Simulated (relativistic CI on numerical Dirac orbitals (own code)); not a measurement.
Computed by Dirac-Coulomb-Breit CI, KLI orbitals optimised for each configuration, model QED, unscaled Slater integrals (own radial code, finite nucleus).

The strongest absorption lines from the ground level of an ion, among the configurations computed and to levels below about 27000 eV (vacuum wavelength in nm, gf): 0.05228 (0.23), 0.06552 (0.21), 0.06661 (1), 0.06975 (0.3), 0.07194 (0.03), 0.28592 (0.4).

Q: Which ion is it?
A. Cf⁹²⁺
B. Db⁹⁹⁺
C. Pa⁸³⁺
D. Pa⁸⁵⁺

A: D. Pa⁸⁵⁺ has 6 electrons and the ground level 2s2 2p2 3P_0; the strongest line goes to 2s2 2p 3d 3D°_1. The pattern of lines fixes the number of electrons, and along that sequence the line energies rise steadily with the charge (about as its square where n changes within one kind of shell, about linearly where n is kept but much faster in heavy ions where fine structure, which grows about as Z⁴, sets the gap, and irregularly where shells cross), which fixes Z. Configurations outside the model, such as inner-shell arrays, can give stronger lines. At this charge energies of transitions that change n are usually good to better than 1 %, and those within a shell (Δn = 0) to a few per cent.

LS names give the leading component of a level, which can be under half, so a name can repeat, a term be missing and a line seem to break the LS rules.

Run time: the calculation behind this took 1.7 s of wall time on one thread (processor not recorded).
